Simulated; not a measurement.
Born–Oppenheimer molecular dynamics of H9NOSi2 (13 atoms, charge 0, multiplicity 1). It starts at the highest image of a converged band. Of that band: Beside the main top the profile has a ripple of under 15 meV (maxima at images 2, 5), which may be a very shallow well or noise. A structure lower than the last end lies on the path between it and the top, so the climb from that side starts below the end, which may itself be a saddle point or a shallow side well. Neighbouring images differ by up to 2.6 eV, so the band resolves the path poorly. A vibrational analysis at the climbing image gives one clearly imaginary mode, 579i cm⁻¹: a first-order saddle point.

Theory: UKS B3LYP-D4/6-31G*.

```
ensemble                      : NVE (velocity Verlet)
time step                     : 0.5 fs
steps asked                   : 200
starting velocities drawn for : 100 K
seed                          : 5489
```

First frame:

```xyz
13
Properties=species:S:1:pos:R:3
Si -0.576 0.631 0.154
Si 0.341 -2.120 0.224
H -1.912 0.271 -0.362
H -0.378 0.264 1.579
N -0.176 2.321 0.243
H 0.578 -0.570 -1.183
O 0.411 0.455 -1.467
H 1.377 -2.153 1.311
H -0.943 -2.466 0.923
H 0.639 -3.321 -0.632
H -0.337 2.961 -0.526
H -0.284 2.789 1.134
H 1.260 0.938 -1.397
```

Question: How far do the bonds stretch over the last three quarters of this one trajectory? (Pairs bonded in most of those frames.)

Answer: 
| bond | mean (Å) | spread (Å) | shortest | longest |
| --- | --- | --- | --- | --- |
| Si1–Si2 | 2.478 | 0.260 | 2.15 | 2.91 |
| Si1–H3 | 1.493 | 0.023 | 1.45 | 1.53 |
| Si1–H4 | 1.500 | 0.018 | 1.47 | 1.53 |
| Si1–N5 | 1.770 | 0.012 | 1.75 | 1.80 |
| Si2–H8 | 1.497 | 0.035 | 1.44 | 1.55 |
| Si2–H9 | 1.499 | 0.007 | 1.49 | 1.52 |
| Si2–H10 | 1.500 | 0.017 | 1.47 | 1.53 |
| N5–H11 | 1.015 | 0.005 | 1.01 | 1.03 |
| N5–H12 | 1.015 | 0.009 | 1.00 | 1.03 |
| H6–O7 | 0.972 | 0.007 | 0.96 | 1.00 |
| O7–H13 | 0.973 | 0.005 | 0.97 | 0.98 |

Mean temperature of the second half: 881 K. The conserved energy stayed within 0.05 meV per atom of its start (net change 0.0064 meV per atom), so the integration is sound. The kinetic energy rose, since the run started high on the potential surface and went downhill. It ends in pieces (H2O + H7NSi2), so much of that is their flight and rotation, not heat. A run of 0.1 ps of so small a system gives no equilibrium averages. The orbitals were unrestricted but ended closed-shell.

Run time: 13 min on 2 threads of Arm Neoverse V1, with other jobs on the host, peak memory 0.25 GiB.
